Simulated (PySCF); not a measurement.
These compounds are isomers of formula C$_{4}$H$_{6}$F$_{3}$P.

A. `InChI=1S/C4H6F3P/c1-3(2)8-4(5,6)7/h1-2H3`
B. SMILES CP(C)C(F)=C(F)F
C. SMILES C/C=P/CC(F)(F)F
D. `FC(F)(F)P1CCC1`

Spectrum 1. $^{1}$H NMR (500 MHz, computed): δ 1.31 (m, 6H). $^{13}$C{$^{1}$H} NMR (computed): δ 169.3 (C), 138.7 (C), 13.2 (CH3).

Spectrum 2. $^{1}$H NMR (500 MHz, computed): δ 2.91 (m, 3H), 2.60 (m, 3H). $^{13}$C{$^{1}$H} NMR (computed): δ 231.2 (C), 140.3 (C), 34.0 (CH3), 29.9 (CH3).

Spectrum 3. $^{1}$H NMR (500 MHz, computed): δ 3.11 (m, 2H), 2.29 (m, 4H). $^{13}$C{$^{1}$H} NMR (computed): δ 145.5 (C), 28.5 (CH2), 18.8 (CH2).

Spectrum 4. $^{1}$H NMR (500 MHz, computed): δ 9.48 (m, 1H), 2.80 (m, 2H), 2.54 (m, 3H). $^{13}$C{$^{1}$H} NMR (computed): δ 217.3 (CH), 135.0 (C), 41.0 (CH2), 26.5 (CH3).

- coordinates at the GFN2-xTB level
- σ from GIAO-PBE0/pcSseg-1
- run in PySCF 2.14
- equivalent nuclei averaged, a single conformation, relativity neglected, gas phase

Referencing at the same level of theory: $^{1}$H (σref 31.72), $^{13}$C (σref 186.93) against TMS. Splittings of carbon signals by F and P are missing where no couplings were computed. Where no couplings were computed, multiplicities follow the n + 1 count of equivalent neighbours, and m marks all less simple cases (inequivalent or close neighbours, rings, F or P nearby). Shifts are as computed. Against solution values, carbons near 30 ppm lie about +3 ppm off and those near 130 ppm about +5 ppm. Of 1211 compounds with measured shifts, 218 miss one by over three times the rms of a fit or turn the order of signals round; such compounds aren't used in these exercises.

Which spectrum belongs to which compound?

Answers

1–B, 2–A, 3–D, 4–C.

- Spectrum 1 (B): 3 $^{13}$C signals; δC 138.7 is a fully substituted alkene carbon; δC 169.3 is a fully substituted alkene carbon.
- Spectrum 2 (A): 4 $^{13}$C signals; δC 140.3 is a CF3 carbon; δC 34.0 is a methyl carbon.
- Spectrum 3 (D): 3 $^{13}$C signals; δC 145.5 is a CF3 carbon; δC 28.5 is an sp3 CH2 in a ring.
- Spectrum 4 (C): 4 $^{13}$C signals; δC 135.0 is a CF3 carbon; δC 26.5 is a methyl carbon.

Run times: 4 timed runs behind this (PBE0/pcSseg-1 NMR shielding; inputs of 14 atoms) took 22 to 25 s of wall time each, on one thread of Arm Neoverse V1 or Arm Neoverse V2 (where recorded). Some hosts were shared with other jobs.
